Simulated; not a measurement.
Reactions of CH$_{3}$Br$_{2}$In (`[CH3][In]([Br])[Br]`).

Isolated molecules relaxed with PBE0-D4/def2-TZVP; ΔE leaves out vibrations. CBS: MP2 limit from def2 TZ/QZ plus the TZ coupled-cluster correction, frozen cores. This one scheme is used for every species. Functionals use def2-TZVPP. B3LYP here is the variant with VWN-RPA as its local correlation; programs differ in this. Elements past krypton have def2 core potentials. For Br, In outer-core shells are correlated without core-valence functions, which leaves a few kJ/mol of doubt a bond. Scalar relativity is left out up to krypton. Each species was taken in one conformer, which may not be the lowest.

| reaction | ωB97M-V (kJ/mol) | B3LYP-D4 (kJ/mol) |
| --- | --- | --- |
| `[CH3][In]([Br])[Br]` + H₂S → `[SH][In]([Br])[Br]` + CH₄ | -97 | -101 |
| `[CH3][In]([Br])[Br]` + `FC(F)(F)[SiH3]` → `C[SiH2]C(F)(F)F` + `[Br][InH][Br]` | -18 | -14 |
| `[CH3][In]([Br])[Br]` + `O[Si](F)(Cl)Cl` → `CO[Si](F)(Cl)Cl` + `[Br][InH][Br]` | 83 | 80 |
| `[CH3][In]([Br])[Br]` + H–F → `[F][In]([Br])[Br]` + CH₄ | -57 | -61 |

(1) Give the CCSD(T)/CBS values in the same order. (An estimate is asked.)

Largest T1 diagnostic: 0.013, for `FC(F)(F)[SiH3]`.

Answers

(1) The calculation gave: -97, -10, 92, -51 kJ/mol.

Wall-clock times of runs on species here (2 to 11 atoms): PBE0-D4/def2-TZVPP single point (11 runs), 0.15 to 6.5 s each; PBE0-D4/def2-TZVP vibrational analysis (11 runs), 1.2 s to 3.2 min each. They ran on 2 to 4 threads of various AMD EPYC and Arm Neoverse processors (where recorded). Some hosts were shared, and the program was a development build.
